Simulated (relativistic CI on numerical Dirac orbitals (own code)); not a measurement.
## Line list: Forbidden lines, Db LXXVII

Method of calculation: Dirac-Coulomb-Breit CI, separate exchange-only KLI orbitals for each configuration, QED by a radiative potential, unscaled Slater integrals (own radial code, finite nucleus).

Configuration list (outside the closed core [Ar]): 3d10.4s, 3d10.4p, 3d10.4d, 3d10.4f, 3d10.5s, 3d10.5p, 3d10.5d, 3d10.5f, 3d10.5g, 3d9.4s2, 3d9.4p2, 3d8.4s.4p2, 3d10.6s, 3d9.4p.4d, 3d10.6p, 3d9.4s.4p, 3d8.4s.4d2, 3d9.4p.4f, 3d10.6d, 3d10.6f, 3d9.4d2, 3d8.4s.4f2, 3d9.4d.4f, 3d9.4s.4d, 3d10.7s, 3d9.4f2, 3d9.4s.4f, 3d10.8s, 3d8.4s2.4p, 3d9.4s.5s, 3d8.4s2.4d, 3d8.4s2.4f, 3d9.4s.5p, 3d8.4s.4p.4d, 3d9.4s.5d, 3d9.4s.5f. Levels of other configurations are missing.

```
λ vac (nm)                Lower                     Upper  Type   A (s⁻¹)  log gf
   0.24223   3d10.4s 2S_1/2 [1]    3d9.4s.4d 2D_3/2 [141]    E2  1.01e+11   -3.45
   0.24280  3d10.4p 2P°_1/2 [2]   3d9.4p.4d 4F°_5/2 [183]    E2  7.67e+10   -3.39
   0.24289   3d10.4s 2S_1/2 [1]    3d9.4s.4d 4D_5/2 [135]    E2  9.10e+10   -3.32
   0.24505   3d10.4s 2S_1/2 [1]   3d9.4s.4f 2D°_5/2 [124]    M2  3.76e+10   -3.69
   0.24515  3d10.4p 2P°_1/2 [2]    3d9.4p.4f 2F_5/2 [169]    M2  3.83e+10   -3.68
   0.25925   3d10.4d 2D_5/2 [5]      3d9.4d2 2D_5/2 [366]    E2  8.37e+10   -3.30
   0.25979   3d10.4d 2D_5/2 [5]      3d9.4d2 2P_3/2 [365]    E2  4.65e+11   -2.73
   0.25984   3d10.4d 2D_5/2 [5]      3d9.4d2 4F_9/2 [364]    E2  1.11e+11   -2.95
   0.25999   3d10.4s 2S_1/2 [1]     3d9.4s.4d 2D_5/2 [75]    E2  9.26e+10   -3.25
   0.26001   3d10.4s 2S_1/2 [1]     3d9.4s.4d 2P_3/2 [74]    E2  3.14e+11   -2.89
   0.26016   3d10.4d 2D_5/2 [5]      3d9.4d2 2F_7/2 [362]    E2  1.10e+11   -3.05
   0.26042   3d10.4d 2D_5/2 [5]      3d9.4d2 2G_9/2 [360]    E2  1.94e+11   -2.71
   0.26045  3d10.4p 2P°_1/2 [2]   3d9.4p.4d 2F°_5/2 [102]    E2  3.60e+11   -2.66
   0.26050  3d10.4p 2P°_1/2 [2]   3d9.4p.4d 2P°_3/2 [100]    E2  3.65e+11   -2.83
   0.26060   3d10.4s 2S_1/2 [1]     3d9.4s.4d 2D_5/2 [72]    E2  2.81e+11   -2.77
   0.26888  3d10.4p 2P°_1/2 [2]    3d9.4p.4d 4F°_5/2 [80]    E2  5.60e+10   -3.44
   0.32030  3d10.4f 2F°_7/2 [7]   3d9.4s.4f 2G°_7/2 [203]    E2  3.98e+10   -3.31
   0.32046  3d10.4f 2F°_7/2 [7]   3d9.4s.4f 2F°_5/2 [202]    E2  4.68e+10   -3.36
   0.32053  3d10.4f 2F°_5/2 [6]   3d9.4s.4f 4G°_7/2 [193]    E2  5.44e+10   -3.17
   0.32068   3d10.4d 2D_5/2 [5]    3d9.4s.4d 2G_7/2 [140]    E2  4.09e+10   -3.30
   0.32071   3d10.4s 2S_1/2 [1]       3d9.4s2 2D_3/2 [22]    E2  7.69e+10   -3.32
   0.32081  3d10.4f 2F°_7/2 [7]   3d9.4s.4f 2G°_9/2 [201]    E2  6.05e+10   -3.03
   0.32126  3d10.4f 2F°_5/2 [6]   3d9.4s.4f 2D°_5/2 [191]    E2  4.05e+10   -3.43
   0.32156  3d10.4f 2F°_5/2 [6]   3d9.4s.4f 2H°_9/2 [189]    E2  5.98e+10   -3.03
   0.32160  3d10.4f 2F°_7/2 [7]  3d9.4s.4f 2H°_11/2 [197]    E2  6.14e+10   -2.94
   0.32170  3d10.4p 2P°_1/2 [2]    3d9.4s.4p 2F°_5/2 [25]    E2  6.22e+10   -3.24
   0.32184   3d10.4d 2D_5/2 [5]    3d9.4s.4d 2G_9/2 [134]    E2  6.26e+10   -3.01
   0.32204  3d10.4p 2P°_3/2 [3]    3d9.4s.4p 4D°_5/2 [63]    E2  2.88e+10   -3.57
   0.32230  3d10.4p 2P°_3/2 [3]    3d9.4s.4p 2F°_7/2 [62]    E2  6.27e+10   -3.11
   0.35199   3d10.4d 2D_5/2 [5]     3d9.4s.4d 2F_7/2 [76]    E2  4.71e+10   -3.15
   0.35211  3d10.4f 2F°_7/2 [7]   3d9.4s.4f 2G°_9/2 [132]    E2  5.31e+10   -3.01
   0.35269   3d10.4s 2S_1/2 [1]       3d9.4s2 2D_5/2 [16]    E2  6.33e+10   -3.15
   0.35274  3d10.4f 2F°_5/2 [6]   3d9.4s.4f 2G°_7/2 [121]    E2  7.32e+10   -2.96
   0.35281   3d10.4d 2D_5/2 [5]     3d9.4s.4d 2G_9/2 [73]    E2  4.21e+10   -3.10
   0.35284  3d10.4f 2F°_5/2 [6]   3d9.4s.4f 2F°_5/2 [120]    E2  7.38e+10   -3.08
   0.35285  3d10.4f 2F°_7/2 [7]   3d9.4s.4f 2F°_7/2 [129]    E2  5.25e+10   -3.11
   0.35334  3d10.4f 2F°_5/2 [6]   3d9.4s.4f 2D°_3/2 [117]    E2  6.60e+10   -3.31
   0.35335  3d10.4f 2F°_7/2 [7]  3d9.4s.4f 2H°_11/2 [125]    E2  7.14e+10   -2.79
   0.35340   3d10.4d 2D_5/2 [5]     3d9.4s.4d 2D_5/2 [72]    E2  5.42e+10   -3.22
   0.35354   3d10.4d 2D_5/2 [5]     3d9.4s.4d 4F_9/2 [71]    E2  3.35e+10   -3.20
   0.35362  3d10.4p 2P°_1/2 [2]    3d9.4s.4p 2P°_3/2 [21]    E2  7.42e+10   -3.25
   0.35377  3d10.4p 2P°_1/2 [2]    3d9.4s.4p 2F°_5/2 [20]    E2  5.52e+10   -3.21
   0.35389  3d10.4f 2F°_5/2 [6]   3d9.4s.4f 2H°_9/2 [114]    E2  5.85e+10   -2.96
   0.35422  3d10.4p 2P°_3/2 [3]    3d9.4s.4p 4D°_7/2 [36]    E2  3.21e+10   -3.32
   0.35436  3d10.4p 2P°_3/2 [3]    3d9.4s.4p 2D°_5/2 [34]    E2  3.90e+10   -3.36
```

Terms are leading LS components. Brackets give the number of a level in order of energy, since labels repeat. The list gives strong lines, with weight on those to low levels, among the lowest 400 of 3396 levels, so that lines to higher ones, which can be the strongest, are missing. Levels whose partners in the same complex of configurations lie outside the list can be far off, and so can their lines. Rates are taken at the computed energies, electric ones in the length gauge.

At this charge energies of transitions that change n are usually good to better than 1 %, and those within a shell (Δn = 0) to a few per cent.

LS names give the leading component of a level, which can be under half, so a name can repeat, a term be missing and a line seem to break the LS rules.

The run behind this took 4.7 s (wall time) on one thread (processor not recorded).
